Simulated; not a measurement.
Isomers of C₄H₂F₄, relaxed with PBE0-D4/def2-TZVP; electronic energies, one conformer each and not always the lowest. Functionals use def2-TZVPP; CBS adds triple-zeta CCSD(T) − MP2 to the MP2 limit of def2-TZVPP and def2-QZVPP.

(1) Order them by energy at frozen-core CCSD(T)/CBS, lowest first. (Best estimate.)
A. `FC1(F)C=CC1(F)F`
B. `FC1=CC(F)C1(F)F`
C. `FC1=C(F)C(F)(F)C1`
D. `FCC#CC(F)(F)F`
E. `C=C(F)C(F)=C(F)F`
F. `FC1=C(F)[C@@H](F)[C@@H]1F`
G. `FC1=CC(F)(F)C1F`
H. `F/C=C(F)/C(F)=C/F`

(2) How do HF/CBS(def2), r2SCAN-D4, ωB97M-V, B3LYP place them (kJ/mol, against `FC1(F)C=CC1(F)F`)? (Best estimate.)

## Answers

(1) A (0.0 kJ/mol), G (26.0 kJ/mol), B (30.2 kJ/mol), C (36.9 kJ/mol), D (47.4 kJ/mol), E (52.9 kJ/mol), F (64.4 kJ/mol), H (68.5 kJ/mol).

(2) The program gave:
```tsv
isomer	HF/CBS(def2)	r2SCAN-D4	ωB97M-V	B3LYP
`FC1=C(F)C(F)(F)C1`	41.7	29.7	35.3	28.3
`FCC#CC(F)(F)F`	30.5	50.8	53.9	31.5
`FC1=C(F)[C@@H](F)[C@@H]1F`	69.3	58.8	63.9	51.9
`F/C=C(F)/C(F)=C/F`	63.1	52.7	70.4	35.4
`FC1=CC(F)(F)C1F`	27.8	22.3	24.6	19.6
`C=C(F)C(F)=C(F)F`	49.0	30.5	50.5	20.1
`FC1=CC(F)C1(F)F`	33.2	26.5	29.4	23.8
```

B3LYP here is the variant with VWN-RPA as its local correlation; programs differ in this.

Wall-clock times of runs on species here (10 atoms): PBE0-D4/def2-TZVPP single point (8 runs), 1.8 to 8.5 s each; CCSD(T)/def2-TZVPP single point (8 runs), 2 to 13 min each. They ran on 4 to 8 threads of various Arm Neoverse and Intel Xeon processors. The hosts were shared, so the times are rough. The program was a development build.
